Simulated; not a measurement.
Reactions of CH7AlGeO, SMILES `[OH][AlH][CH2][GeH3]`.

Calculated with an electronic-structure code (gas phase, PBE0-D4/def2-TZVP geometries, no zero-point term in ΔE). CBS: MP2 limit from def2 TZ/QZ plus the TZ coupled-cluster correction, frozen cores. This one scheme is used for every species. For Ge outer-core shells are correlated without core-valence functions, which leaves a few kJ/mol of doubt a bond. Scalar relativity is left out up to krypton. One conformer a species, not always the lowest.

(1) Order these by ΔE at CCSD(T)/CBS, lowest first. (Best estimate.)
A. `[OH][AlH][CH2][GeH3]` + `BN[SiH2]OC` → `CO[SiH2][NH][GeH3]` + `B[CH2][AlH][OH]`
B. `[OH][AlH][CH2][GeH3]` + `B1O[SiH2]1` → `[AlH2][CH2][GeH3]` + `OB1O[SiH2]1`
C. `[OH][AlH][CH2][GeH3]` + `C#CS[SiH3]` → `C#[C][AlH][OH]` + `[SiH3]S[CH2][GeH3]`
D. `[OH][AlH][CH2][GeH3]` → `C[O][GeH2][AlH2]`
E. `[OH][AlH][CH2][GeH3]` + `[SiH3]P` → `[OH][AlH][SiH2]P` + `[CH3][GeH3]`
F. `[OH][AlH][CH2][GeH3]` + NH₃ → `N[CH2][GeH3]` + `[OH][AlH2]`
G. `[OH][AlH][CH2][GeH3]` + H₂ → `[CH3][AlH][OH]` + GeH₄
H. `[OH][AlH][CH2][GeH3]` + `COB(F)Cl` → `[OH][AlH][O]B(F)Cl` + `C[CH2][GeH3]`

Largest T1 diagnostic: 0.017, for `B1O[SiH2]1`.

Results:

(1) H (-185.9 kJ/mol), C (-37.1 kJ/mol), G (-22.0 kJ/mol), E (+3.2 kJ/mol), B (+25.9 kJ/mol), A (+82.6 kJ/mol), F (+109.9 kJ/mol), D (+203.4 kJ/mol).

Wall times of runs on species here: PBE0-D4/def2-TZVP vibrational analysis (20 runs), 0.15 s to 3.5 min each. They ran on 2 to 4 threads of various AMD EPYC, Arm Neoverse and Intel Xeon processors (where recorded). Some shared hosts; development build.
